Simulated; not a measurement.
`COC(N)(O)F` and `NC(O)(F)[SiH2]O` differ in one atom or group.

PBE0-D4/def2-TZVP geometries, multiplicity 1. Each molecule was computed in one conformer, which needn't be the lowest.

```
                                          property  `COC(N)(O)F`
    size of the dipole moment (PBE/def2-TZVPP) / D          0.92
                 HOMO energy (PBE/def2-TZVPP) / eV         -6.53
              HOMO–LUMO gap (PBE0/def2-TZVPP) / eV          9.29
size of the dipole moment (ωB97M-V/def2-TZVPP) / D          0.96
           HOMO–LUMO gap (ωB97M-V/def2-TZVPP) / eV         13.12
                LUMO energy (PBE0/def2-TZVPP) / eV          1.15
```

Task: Give the same properties after the change, and the shifts. (Estimate.)

Result: the program gave:
| property | `NC(O)(F)[SiH2]O` | shift |
| --- | --- | --- |
| size of the dipole moment (PBE/def2-TZVPP) / D | 1.17 | 0.25 |
| HOMO energy (PBE/def2-TZVPP) / eV | -6.09 | 0.44 |
| HOMO–LUMO gap (PBE0/def2-TZVPP) / eV | 7.55 | -1.74 |
| size of the dipole moment (ωB97M-V/def2-TZVPP) / D | 1.33 | 0.37 |
| HOMO–LUMO gap (ωB97M-V/def2-TZVPP) / eV | 11.50 | -1.62 |
| LUMO energy (PBE0/def2-TZVPP) / eV | -0.04 | -1.19 |

With PBE0 the HOMO rises by 0.55 eV and the LUMO falls by 1.19 eV, so the gap narrows by about 1.74 eV. PBE moves the HOMO by 0.44 eV and ωB97M-V by 0.65 eV. Dipoles are sizes alone; their direction can turn.

Positive LUMOs are unbound, so they and the gaps depend on the basis.

Wall-clock times of runs on species here (12 atoms): PBE0-D4/def2-TZVPP single point (2 runs), 2.8 to 8 s each; wB97M-V/def2-TZVPP single point (2 runs), 11 to 23 s each; PBE0-D4/def2-TZVP relaxation (2 runs), 25 s to 1.8 min each. They ran on 4 threads of Arm Neoverse V2 or Intel Xeon at 2.5 GHz. The hosts were shared, so the times are rough. The program was a development build.
